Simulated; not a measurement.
`[SiH3][SiH]1OC[SiH2]1` + `O[SiH]` → `[SiH]O[SiH3]` + `C1O[SiH2][SiH2]1` at 700 K and 1 bar (cleavage of the Si–Si bond).

Program: an electronic-structure code. Geometries: PBE0-D4/def2-TZVP. ΔE: electronic, gas phase. CBS: MP2 limit from def2 TZ/QZ plus the TZ coupled-cluster correction, frozen cores. This one scheme is used for every species.

```
                species  CCSD(T)/CBS energy (Eh)  H − E (kJ/mol)  S (J/(mol·K))
`[SiH3][SiH]1OC[SiH2]1`               -985.26385           314.6          531.1
               `O[SiH]`               -365.43832            87.6          287.3
         `[SiH]O[SiH3]`               -655.75389           152.2          389.3
     `C1O[SiH2][SiH2]1`               -694.98293           243.0          425.1
```

H − E and S are ideal-gas, rigid-rotor, harmonic terms from PBE0-D4/def2-TZVP, for one conformer and one mirror image of each species. 1 Eh = 2625.50 kJ/mol, R = 8.31446 J/(mol·K).

By hand: ΔE, ΔH, ΔS and ΔG.

ΔE = (-655.75389) + (-694.98293) − (-985.26385) − (-365.43832) = -0.03465 Eh = -91.0 kJ/mol. Δ(H − E) = 152.2 + 243.0 − 314.6 − 87.6 = -7.0, so ΔH = -98.0 kJ/mol. ΔS = 389.3 + 425.1 − 531.1 − 287.3 = -4.0 J/(mol·K). ΔG = -98.0 − 700 × (-4.0)/1000 = -95.2 kJ/mol.

By hand: the equilibrium constant, and the temperature at which ΔG would vanish if ΔH and ΔS stayed fixed.

log₁₀ K = −ΔG/(RT ln 10) = 7.1. ΔG = 0 at ΔH/ΔS = 24500 K, far beyond where these terms or the molecules hold.

The number of gas molecules stays the same, so ΔS is small and ΔH decides. A doubt of 5 kJ/mol in ΔE shifts log₁₀ K by 0.4 here. Other conformers and mirror images would add mixing entropy, several J/(mol·K) or more a flexible species. Modes under 60 cm⁻¹, often nearly free rotors, make the harmonic entropy too high. These are equilibria of isolated gas molecules and say nothing of rates. Largest T1 diagnostic: 0.016 (customary marks: 0.02 for closed shells, 0.045 for open ones).

Wall times of runs on species here (4 to 13 atoms): PBE0-D4/def2-TZVP relaxation (4 runs), 2.1 to 49 s each; PBE0-D4/def2-TZVP vibrational analysis (4 runs), 6 s to 3.1 min each. They ran on 2 to 4 threads of Arm Neoverse V1 or Arm Neoverse V2 (where recorded). Some hosts were shared, and the program was a development build.
